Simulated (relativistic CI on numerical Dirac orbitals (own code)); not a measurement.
**What each ingredient does to the levels of Th21+**

Base calculation: Dirac-Coulomb-Breit CI, separate exchange-only KLI orbitals for each configuration, model QED (radiative potential, 1s self-energy scaled to tabulated hydrogen-like ionisation energies), unscaled Slater integrals.

Configurations in the expansion (outside the closed core [Kr] 4d10 4f14): 5s2 5p6 5d, 5s2 5p6 5f, 5s2 5p5 5d2, 5s2 5p6 6s, 5s 5p6 5d2, 5s2 5p6 5g, 5s2 5p5 5d 5f, 5s2 5p6 6p, 5s 5p6 5d 5f, 5s2 5p5 5d 5g, 5s2 5p6 6d, 5s2 5p5 5d 6s, 5p6 5d3, 5p5 5d4, 5p5 5d3 5f. Double excitations out of closed p, d and f shells are left out; levels of such configurations are missing from the list, as are those of other unlisted configurations, and high levels can miss mixing partners. These lack a partner that the ground configuration has and come out too high: 5s2 5p5 5d 5g, 5s2 5p5 5d 6s.

The lowest level and the first level of each name with at least 55 % of one term (blank where a level has no safe partner in the second run):

| Level | Base (cm⁻¹) | Shift (cm⁻¹) |
| --- | --- | --- |
| 5s2 5p6 5d 2D_3/2 | 0 | 0 |
| 5s2 5p6 5d 2D_5/2 | 74404 | +165 |
| 5s2 5p5 5d2 4D°_1/2 | 732472 | -8813 |
| 5s2 5p5 5d2 4G°_9/2 | 809840 | -5823 |
| 5s2 5p5 5d2 2F°_5/2 | 892606 |  |
| 5s2 5p5 5d2 2P°_1/2 | 921964 | -8317 |
| 5s2 5p6 6s 2S_1/2 | 957237 | -9118 |
| 5s2 5p5 5d2 2P°_3/2 | 971192 | -7619 |
| 5s2 5p6 5f 2F°_7/2 | 1056691 | -21334 |
| 5s2 5p6 5f 2F°_5/2 | 1058172 | -37381 |
| 5s2 5p6 6p 2P°_1/2 | 1172688 | -3660 |
| 5s2 5p6 6p 2P°_3/2 | 1341674 | -4393 |
| 5s2 5p5 5d 6s 4P°_1/2 | 1678472 | -9745 |
| 5s2 5p6 6d 2D_3/2 | 1695766 | -9287 |
| 5s2 5p5 5d 5f 4G_5/2 | 1697189 | -8420 |
| 5s2 5p5 5d 6s 4P°_3/2 | 1698152 | -9760 |
| 5s2 5p5 5d 6s 2P°_1/2 | 1707653 | -9836 |

At this charge energies of transitions that change n are usually good to better than 1 %, and those within a shell (Δn = 0) to a few per cent.

Task: One thing was changed in a second run, which moved the levels as shown. Which?
A. Breit term removed
B. QED terms removed
C. only the first 3 configurations
D. configuration mixing switched off

Result: D. Configuration mixing switched off. Without mixing, levels that were pushed by configurations of the same parity and J return to their single-configuration places.

LS names give the leading component of a level, which can be under half, so a name can repeat, a term be missing and a line seem to break the LS rules.

Two timed runs behind this took 3.2 s of wall time each, on one thread of AMD EPYC 7R43 (Zen 3). The hosts were shared with other jobs.
